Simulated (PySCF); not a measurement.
Isomers of C10H8O, one GFN2-xTB conformer each. Single-point energies are computed at PBE0/pcSseg-1 (PySCF, gas phase, no added dispersion term), electronic only.

**Question.** Rank them by PBE0/pcSseg-1 energy, lowest first (kcal/mol).
A. `[CH:1]#[C:2][C:3]1=[CH:4]/[C:5](=[CH:6]/[C:7]([CH3:8])=[O:9])[C:10]1=[CH2:11]` with C5–C6–C7–C8 178°
B. `[CH:1]#[C:2][c:3]1[cH:4][cH:5][cH:6][cH:7][c:8]1[C:9]([CH3:10])=[O:11]` with C7–C8–C9–C10 -150°

**Answer.** B (0.0), A (56.5).

As drawn, the lower has an aromatic ring, which the higher lacks; the higher has a four-membered ring and a C=C bond outside aromatic rings, which the lower lacks. GFN2-xTB itself gives, in the same order: 0.0, 54.4. Both levels put the same isomer lowest.

**Question.** Which frontier levels, dipoles and rotational constants go with these structures?

**Answer.** 
```json
{"SMILES": "C#Cc1ccccc1C(C)=O", "HOMO (eV, PBE0/pcSseg-1)": "-7.26", "LUMO (eV)": "-1.85", "dipole (D)": "3.00", "A, B, C (MHz)": "1477, 1169, 675.1"}
{"SMILES": "C#CC1=C/C(=C/C(C)=O)C1=C", "HOMO (eV, PBE0/pcSseg-1)": "-6.80", "LUMO (eV)": "-2.44", "dipole (D)": "2.94", "A, B, C (MHz)": "3482, 558.7, 483.0"}
```

Cost: of two timed runs behind this (PBE0/pcSseg-1 NMR shielding; inputs of 19 atoms), the shorter needed 38 s of wall time and the longer 1.8 min, on one thread of Intel Xeon Platinum 8488C (where recorded). Some hosts were shared, so the times are rough.
